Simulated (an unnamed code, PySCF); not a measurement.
Molecule: H₂F₂ (charge 0, singlet). SMILES: F.F
Geometry from a B3LYP-D3(BJ)/def2-TZVP (unnamed code) optimisation:
```xyz
4

F      0.0522    -0.1126    -1.4136
H     -0.0002    -0.2197    -0.4895
F     -0.0549     0.0342     1.2965
H      0.0239     0.9251     1.5435
```

Quantity: vertical triplet-singlet gap (E(triplet) - E(singlet); each state is the SCF solution reached for its spin), in kcal/mol. Cores are frozen in the correlated levels unless marked. UHF or UKS for open shells. Spin-orbit coupling is left out. Non-relativistic. CBS marks a two-point X^-3 extrapolation of the correlation energy; Hartree-Fock from the larger set. [CCSD(T)-MP2]/basis is that difference in the basis named.

```csv
level,program,vertical triplet-singlet gap (kcal/mol)
BHLYP/def2-TZVPD,unnamed code,242.1
M06-2X/def2-TZVPD,PySCF,246.6
MP2/def2-TZVPPD,unnamed code,250.2
SCS-MP2/def2-TZVPPD,unnamed code,248.6
```

**Question.** Predict the RI-MP2/CBS(aug-cc-pVTZ,aug-cc-pVQZ)+[CCSD(T)-MP2]/aug-cc-pVTZ result (unnamed code).

**Answer.** 245.5 kcal/mol, so SCS-MP2/def2-TZVPPD differs from it by 3.1 kcal/mol.
